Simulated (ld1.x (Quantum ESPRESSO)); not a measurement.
# Pseudopotential generation for gallium: TM, PBE, scalar-relativistic.

ld1.x (Quantum ESPRESSO) 7.5 was run on this input:

```
&input
   title='Ga', zed=31., rel=1, dft='PBE', iswitch=3,
   config='[Ar] 3d10 4s2 4p1 4d-2',
   nld=3, rlderiv=2.40, eminld=-3.0, emaxld=5.0, deld=0.02
 /
 &inputp
   pseudotype=2, tm=.true., lloc=-1, rcloc=1.75,
   nlcc=.true., rcore=1.70,
   file_pseudopw='Ga.UPF', file_wfcaegen='ae.wfc', file_wfcncgen='nc.wfc', file_beta='beta', file_chi='chi'
 /
3
4S  1  0   2.00   0.00  1.75  1.75  0.0
4P  2  1   1.00   0.00  2.20  2.20  0.0
4D  3  2  -2.00   0.45  1.95  1.95  0.0
 &test
   configts(1)='4s2 4p1'
 /
```

Command:

```bash
ld1.x < Ga.in > Ga.out
```

Output (shortened: banner, matrices, multipoles, cross overlaps and the repeated all-electron block are left out):

```
Program LD1 v.7.5
     --------------------------- All-electron run ----------------------------

     Ga
     scalar relativistic calculation

     atomic number is 31.00
     dft =PBE   lsd =0 sic =0 latt =0  beta=0.20 tr2=1.0E-14
     Exchange-correlation= PBE
                           (   1   4   3   4   0   0   0)
     mesh =1205 r(mesh) = 101.09016 a.u. xmin = -7.00 dx = 0.01250
     1 Ry =  13.60569312 eV, c = 137.03599908

     n l     nl                  e(Ry)          e(Ha)          e(eV)
     1 0     1S 1( 2.00)      -751.8885      -375.9443    -10229.9645
     2 0     2S 1( 2.00)       -92.7792       -46.3896     -1262.3250
     2 1     2P 1( 6.00)       -80.7630       -40.3815     -1098.8366
     3 0     3S 1( 2.00)       -10.8870        -5.4435      -148.1258
     3 1     3P 1( 6.00)        -7.2660        -3.6330       -98.8592
     3 2     3D 1(10.00)        -1.4078        -0.7039       -19.1544
     4 0     4S 1( 2.00)        -0.6577        -0.3288        -8.9483
     4 1     4P 1( 1.00)        -0.1896        -0.0948        -2.5791

     final scf error:  1.8E-15 reached in  28 iterations

     Etot =   -3887.879138 Ry,   -1943.939569 Ha,  -52897.290452 eV

     Ekin =    3953.977613 Ry,    1976.988806 Ha,   53796.606017 eV
     Encl =   -9369.232565 Ry,   -4684.616282 Ha, -127474.903073 eV
     Eh   =    1678.315257 Ry,     839.157629 Ha,   22834.642352 eV
     Exc  =    -150.939443 Ry,     -75.469722 Ha,   -2053.635748 eV

     normalization and overlap integrals

     s(1S/1S) =  1.000000  <r> =   0.0486  <r2> =    0.0032  r(max) =   0.0319
     s(2S/2S) =  1.000000  <r> =   0.2178  <r2> =    0.0560  r(max) =   0.1833
     s(2P/2P) =  1.000000  <r> =   0.1907  <r2> =    0.0446  r(max) =   0.1464
     s(3S/3S) =  1.000000  <r> =   0.6518  <r2> =    0.4906  r(max) =   0.5647
     s(3P/3P) =  1.000000  <r> =   0.6791  <r2> =    0.5442  r(max) =   0.5647
     s(3D/3D) =  1.000000  <r> =   0.8106  <r2> =    0.8629  r(max) =   0.5305
     s(4S/4S) =  1.000000  <r> =   2.3423  <r2> =    6.3902  r(max) =   1.8984
     s(4P/4P) =  1.000000  <r> =   3.4262  <r2> =   14.2371  r(max) =   2.5307

     ------------------------ End of All-electron run ------------------------

     --------------------- Generating NC pseudopotential ---------------------

      Generating local potential from pseudized AE potential:
      Matching radius rcloc =   1.7500

      Local pseudo, rcloc= 1.761 Estimated cut-off energy=     7.87 Ry

      Computing core charge for nlcc:

       r > 1.72 : true rho core
       r < 1.72 : rho core = a sin(br)/r    a=   1.64  b=   1.56

      Integrated core pseudo-charge :   2.41

      Wfc   4S  rcut= 1.761  Using Troullier-Martins method

      Wfc   4P  rcut= 2.206  Using Troullier-Martins method

      Wfc   4D  rcut= 1.946  Using Troullier-Martins method

     ------------------- End of pseudopotential generation -------------------

     Computing logarithmic derivative in   2.39236
     Computing logarithmic derivative in   2.39236
     Computing the partial wave expansion
     R is outside the sphere for l=    0 j= 0.00
     R is outside the sphere for l=    1 j= 0.00
     R is outside the sphere for l=    2 j= 0.00

     ---------------------- Testing the pseudopotential ----------------------

     Ga
     scalar relativistic calculation

     atomic number is 31.00   valence charge is  3.00
     dft =PBE   lsd =0 sic =0 latt =0  beta=0.20 tr2=1.0E-14
     mesh =1205 r(mesh) = 101.09016 xmin = -7.00 dx = 0.01250

     n l     nl             e AE (Ry)        e PS (Ry)    De AE-PS (Ry)
     1 0     4S   1( 2.00)       -0.65769       -0.65769        0.00000
     2 1     4P   1( 1.00)       -0.18956       -0.18956       -0.00000

     eps = 5.9E-18  iter =  4

     Etot =   -3887.879138 Ry,   -1943.939569 Ha,  -52897.290452 eV
     Etotps =    -6.115569 Ry,      -3.057784 Ha,     -83.206553 eV

     Ekin =       1.459937 Ry,       0.729968 Ha,      19.863454 eV
     Encl =      -8.237550 Ry,      -4.118775 Ha,    -112.077583 eV
     Ehrt =       3.051149 Ry,       1.525575 Ha,      41.513000 eV
     Ecxc =      -3.459898 Ry,      -1.729949 Ha,     -47.074316 eV
     (Ecc =      -1.801721 Ry,      -0.900861 Ha,     -24.513667 eV)
     Epseu=       1.070794 Ry,       0.535397 Ha,      14.568893 eV

     ---------------------- End of pseudopotential test ----------------------
```

Note: ghost state, extra bound levels that the all-electron valence spectrum of the same l lacks: d at -151.4 eV. A true bound ghost makes a file unfit for plane-wave use.

Generation and configuration tests took about 0.98 s on one core of a shared server CPU.

Transferability test of the new file with ld1.x, input:

```
&input
   title='Ga', zed=31., rel=1, dft='PBE', iswitch=2,
   config='[Ar] 3d10 4s2 4p1 4d-2'
 /
 &test
   file_pseudo='Ga.UPF', nconf=8,
   configts(1)='4s2 4p1',
   configts(2)='4s2 4p0',
   configts(3)='4s1 4p0',
   configts(4)='4s2 4p0.5',
   configts(5)='4s2 4p1.3',
   configts(6)='4s1 4p1',
   configts(7)='4s0 4p3',
   configts(8)='4s1 4p2'
 /
```

```bash
ld1.x < Ga.test.in > Ga.test.out
```

Pseudopotential blocks of its output, shortened (energy terms left out):

```
     ---------------------- Testing the pseudopotential ----------------------

     n l     nl             e AE (Ry)        e PS (Ry)    De AE-PS (Ry)
     1 0     4S   1( 2.00)       -0.65769       -0.65769        0.00000
     2 1     4P   1( 1.00)       -0.18956       -0.18956       -0.00000

     eps = 6.9E-15  iter =  3

     Etot =   -3887.879138 Ry,   -1943.939569 Ha,  -52897.290452 eV
     Etotps =    -6.115568 Ry,      -3.057784 Ha,     -83.206544 eV

     ---------------------- End of pseudopotential test ----------------------

          ---------------------- Testing the pseudopotential ----------------------

     n l     nl             e AE (Ry)        e PS (Ry)    De AE-PS (Ry)
     1 0     4S   1( 2.00)       -1.20034       -1.20409        0.00375
     2 1     4P   1( 0.00)       -0.66647       -0.66879        0.00232

     eps = 8.4E-15  iter =  6

     Etot =   -3887.461073 Ry,   -1943.730537 Ha,  -52891.602393 eV
     Etotps =    -5.696691 Ry,      -2.848346 Ha,     -77.507434 eV
     dEtot_ae =       0.418065 Ry
     dEtot_ps =       0.418877 Ry,   Delta E=      -0.000812 Ry

     ---------------------- End of pseudopotential test ----------------------

          ---------------------- Testing the pseudopotential ----------------------

     n l     nl             e AE (Ry)        e PS (Ry)    De AE-PS (Ry)
     1 0     4S   1( 1.00)       -1.91606       -1.93662        0.02056  !
     2 1     4P   1( 0.00)       -1.30377       -1.31852        0.01475  !

     eps = 5.2E-15  iter =  5

     Etot =   -3885.908206 Ry,   -1942.954103 Ha,  -52870.474558 eV
     Etotps =    -4.132310 Ry,      -2.066155 Ha,     -56.222936 eV
     dEtot_ae =       1.970932 Ry
     dEtot_ps =       1.983259 Ry,   Delta E=      -0.012327 Ry

     ---------------------- End of pseudopotential test ----------------------

          ---------------------- Testing the pseudopotential ----------------------

     n l     nl             e AE (Ry)        e PS (Ry)    De AE-PS (Ry)
     1 0     4S   1( 2.00)       -0.91338       -0.91447        0.00109
     2 1     4P   1( 0.50)       -0.41320       -0.41377        0.00057

     eps = 1.1E-17  iter =  7

     Etot =   -3887.729917 Ry,   -1943.864958 Ha,  -52895.260192 eV
     Etotps =    -5.966226 Ry,      -2.983113 Ha,     -81.174644 eV
     dEtot_ae =       0.149221 Ry
     dEtot_ps =       0.149342 Ry,   Delta E=      -0.000120 Ry

     ---------------------- End of pseudopotential test ----------------------

          ---------------------- Testing the pseudopotential ----------------------

     n l     nl             e AE (Ry)        e PS (Ry)    De AE-PS (Ry)
     1 0     4S   1( 2.00)       -0.52577       -0.52560       -0.00016
     2 1     4P   1( 1.30)       -0.07511       -0.07507       -0.00004

     eps = 7.5E-15  iter =  7

     Etot =   -3887.918382 Ry,   -1943.959191 Ha,  -52897.824395 eV
     Etotps =    -6.154806 Ry,      -3.077403 Ha,     -83.740407 eV
     dEtot_ae =      -0.039244 Ry
     dEtot_ps =      -0.039238 Ry,   Delta E=      -0.000006 Ry

     ---------------------- End of pseudopotential test ----------------------

          ---------------------- Testing the pseudopotential ----------------------

     n l     nl             e AE (Ry)        e PS (Ry)    De AE-PS (Ry)
     1 0     4S   1( 1.00)       -1.28054       -1.28844        0.00790  !
     2 1     4P   1( 1.00)       -0.73071       -0.73505        0.00434

     eps = 2.0E-17  iter =  7

     Etot =   -3886.919219 Ry,   -1943.459609 Ha,  -52884.230082 eV
     Etotps =    -5.152278 Ry,      -2.576139 Ha,     -70.100310 eV
     dEtot_ae =       0.959920 Ry
     dEtot_ps =       0.963290 Ry,   Delta E=      -0.003371 Ry

     ---------------------- End of pseudopotential test ----------------------

          ---------------------- Testing the pseudopotential ----------------------

     n l     nl             e AE (Ry)        e PS (Ry)    De AE-PS (Ry)
     1 0     4S   1( 0.00)       -0.80735       -0.81310        0.00574  !
     2 1     4P   1( 3.00)       -0.29537       -0.29673        0.00136

     eps = 1.0E-14  iter =  9

     Etot =   -3886.896388 Ry,   -1943.448194 Ha,  -52883.919461 eV
     Etotps =    -5.128218 Ry,      -2.564109 Ha,     -69.772964 eV
     dEtot_ae =       0.982750 Ry
     dEtot_ps =       0.987350 Ry,   Delta E=      -0.004600 Ry

     ---------------------- End of pseudopotential test ----------------------

          ---------------------- Testing the pseudopotential ----------------------

     n l     nl             e AE (Ry)        e PS (Ry)    De AE-PS (Ry)
     1 0     4S   1( 1.00)       -0.73819       -0.74113        0.00294
     2 1     4P   1( 2.00)       -0.24611       -0.24676        0.00066

     eps = 1.8E-15  iter =  7

     Etot =   -3887.398627 Ry,   -1943.699314 Ha,  -52890.752772 eV
     Etotps =    -5.633855 Ry,      -2.816927 Ha,     -76.652502 eV
     dEtot_ae =       0.480511 Ry
     dEtot_ps =       0.481713 Ry,   Delta E=      -0.001203 Ry

     ---------------------- End of pseudopotential test ----------------------
```
